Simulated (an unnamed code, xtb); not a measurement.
**C2H6GeOSi: 4 structures ranked**

4 gas-phase structures of C2H6GeOSi, from a drawn sample of its isomers (lower ones may exist). Each was relaxed with GFN2-xTB; where two conformers were screened, the lower at r2SCAN-D4/def2-SVP//GFN2-xTB is listed:

A. `C#C[Si@@H](O)[GeH3]`, a singlet
B. `C#[C][GeH2][SiH2]O`, a singlet
C. `C#[C][Ge@@H]([OH])[SiH3]`, a singlet
D. `C#C[SiH2][GeH2][OH]`, a singlet

Q: Estimate their order in r2SCAN-D4/def2-SVP//GFN2-xTB energy at these geometries, lowest first.

A: Calculated order at r2SCAN-D4/def2-SVP//GFN2-xTB: A (0.000), B (0.251), D (0.592), C (0.747) eV.

Energies above the lowest of each column, in eV; the last columns are at r2SCAN-D4/def2-SVP geometries:

| structure | GFN2-xTB | HF/STO-3G | r2SCAN-D4/def2-SVP//GFN2-xTB | r2SCAN-D4/def2-SVP | CCSD(T)/def2-SVP + ΔMP2/def2-TZVPP |
| --- | --- | --- | --- | --- | --- |
| A | 0.152 | 0.000 | 0.000 | 0.000 | 0.000 |
| B | 0.000 | 0.080 | 0.251 | 0.220 | 0.167 |
| D | 0.588 | 0.251 | 0.592 | 0.608 | 0.663 |
| C | 0.579 | 0.228 | 0.747 | 0.808 | 0.790 |

CCSD(T)/def2-SVP + ΔMP2/def2-TZVPP puts A lowest; GFN2-xTB picks B. Flexible structures stand in one conformer each, not always the lowest. ΔMP2 is the change of the MP2 energy from the smaller to the larger basis.

Over these structures GFN2-xTB departs from r2SCAN-D4/def2-SVP//GFN2-xTB by 0.142 eV on average once a common shift is removed. The r2SCAN-D4/def2-SVP//GFN2-xTB energy: about 2.4 s on a shared host (unnamed code, xtb 6.7.1).

Hardware used for the timed runs behind this: 2 threads of Intel Xeon Platinum 8488C (Sapphire Rapids). The machines were shared, and the unnamed code was a development build.
